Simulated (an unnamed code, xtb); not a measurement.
Two structures of C2NaOTe−

Structure I is a singlet given by its coordinates and structure II is a singlet given by its coordinates. Both are isolated ions in the gas phase, relaxed with B3LYP-D3(BJ)/def2-SVPD.

I (Å):

```xyz
5

C    -1.3533    0.4924   -1.6928
C    -0.6064   -0.3706   -2.2069
Na    1.1962    0.9620   -1.6283
O     0.2818   -1.1222   -2.6717
Te   -1.2201    2.3604   -0.7096
```

Close contacts (Å): C1–C2 1.25, C1–Na3 2.59, C1–Te5 2.12, C2–Na3 2.32, C2–O4 1.25, Na3–O4 2.50, Na3–Te5 2.94.

II (Å):

```tsv
atom	x (Å)	y (Å)	z (Å)
C	-1.1686	1.2289	-1.3621
C	-0.2381	0.4558	-1.7785
Na	1.9488	-0.1139	-1.6643
O	-1.9710	2.0100	-0.8965
Te	-0.1619	-1.1637	-3.2459
```

Close contacts (Å): C1–C2 1.28, C1–O4 1.21, C2–Na3 2.26, C2–Te5 2.19, Na3–Te5 2.84.

Question: Which of the two would you expect CCSD(T)/def2-SVPD + ΔMP2/def2-TZVPPD electronic energies to favour?

Answer: Structure I; the calculation gives E(II) − E(I) = +0.116 eV.

How the difference moves with the method:

| level | geometry | E(II) − E(I) (eV) | departure from the last row (eV) | job, with rough time for the two |
| --- | --- | --- | --- | --- |
| B3LYP-D3(BJ)/def2-SVPD | B3LYP-D3(BJ)/def2-SVPD | +0.017 | −0.099 | optimisation, 78 s |
| HF/def2-SVPD | B3LYP-D3(BJ)/def2-SVPD | +0.007 | −0.109 | part of the CCSD(T) run |
| MP2/def2-SVPD | B3LYP-D3(BJ)/def2-SVPD | +0.077 | −0.038 | part of the CCSD(T) run |
| CCSD(T)/def2-SVPD | B3LYP-D3(BJ)/def2-SVPD | +0.060 | −0.056 | single point |
| CCSD(T)/def2-SVPD + ΔMP2/def2-TZVPPD | B3LYP-D3(BJ)/def2-SVPD | +0.116 |  | single point, 74 s |

B3LYP-D3(BJ)/def2-SVPD, HF/def2-SVPD find them nearly level. The largest departure from CCSD(T)/def2-SVPD + ΔMP2/def2-TZVPPD is that of HF/def2-SVPD, 0.109 eV. Levels run at GFN2-xTB geometries aren't shown. The last row adds to CCSD(T) the change of the MP2 difference between the two basis sets, here +0.056 eV.

With harmonic frequencies from B3LYP-D3(BJ)/def2-SVPD (ideal gas, rigid rotor, one conformer each, 1000 K, 1 atm): on the last row, ΔE + ΔZPE = +0.120 eV. A mode under 50 cm⁻¹ makes harmonic enthalpies and free energies unreliable, so none is given.

The correlated steps freeze 8 core orbitals; the filled d shell of Te is correlated; the last core shell of Na is correlated, in a basis made for valence electrons. Atoms past krypton carry core potentials in the def2 sets and no spin–orbit term is included. Codes used: unnamed code; the last row on 2 threads of Arm Neoverse V1 on a shared host.

Cost: 14 timed runs behind this (inputs of 5 atoms), on 2 threads of Arm Neoverse V1. The machines were shared, and the unnamed code was a development build.
